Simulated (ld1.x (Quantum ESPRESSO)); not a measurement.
# Transferability test, TM potential for selenium (Se)

- Element: Se
- Generator: ld1.x (Quantum ESPRESSO) 7.5
- Type: norm-conserving Troullier–Martins (Kleinman–Bylander form)
- Functional: PBE
- Relativity: scalar-relativistic
- Frozen core: [Ne]
- Valence charge: 24
- Reference configuration: 3s2 3p6 3d10 4s2 4p3 (charge +1)
- Partial waves: 3p (bound): rc 0.55 bohr; 3d (bound): rc 1.10 bohr; 3s (bound): rc 0.70 bohr
- Local potential: the s channel
- Core correction: Bessel-smoothed model core inside 0.50 bohr

Occupied shells without a wave of their own: 4p, 4s. They enter only through the test configuration that unscreens the potential, and ld1.x also counts them in the model core charge.

Energies are relative to the spin-unpolarised reference configuration 3s2 3p6 3d10 4s2 4p3; without spin polarisation the order of configurations can differ from experiment.

ld1.x takes every shell without a wave as core, so the model core holds the 4p, 4s electrons as well and exchange and correlation see them twice. This cancels in the reference configuration, but the file is broken for other ones, and its errors say nothing about a proper core correction.

| valence configuration | charge | ΔE all-electron (eV) | error AE − PS (meV) |
| --- | --- | --- | --- |
| 3s2 3p6 3d10 4s2 4p4 | 0 | -10.845 | -4.5 |
| 3s2 3p6 3d10 4s2 4p2 | +2 | 20.348 | -309 |
| 3s2 3p6 3d10 4s2 4p1 | +3 | 51.216 | -1036 |
| 3s2 3p6 3d10 4s0 4p6 | 0 | 11.119 | -1165 |
| 3s2 3p6 3d10 4s1 4p4 | +1 | 11.537 | -558 |
| 3s2 3p6 3d9 4s2 4p5 | 0 | 40.828 | +243 |
| 3s2 3p6 3d10 4s2 4p4.3 | -0.3 | -12.438 | -51 |

Levels in the configuration 3s2 3p6 3d10 4s1 4p4:

| level | all-electron (eV) | pseudo (eV) |
| --- | --- | --- |
| 3s | -225.668 | -225.794 |
| 3p | -165.125 | -165.251 |
| 3d | -65.216 | -65.325 |
| 4s | -27.713 | -28.429 |
| 4p | -16.091 | -16.226 |

The potential misses its own reference levels by up to 0.7 eV.

Time and hardware: the calculation behind this took 1.8 s (wall time) on one thread (processor not recorded).
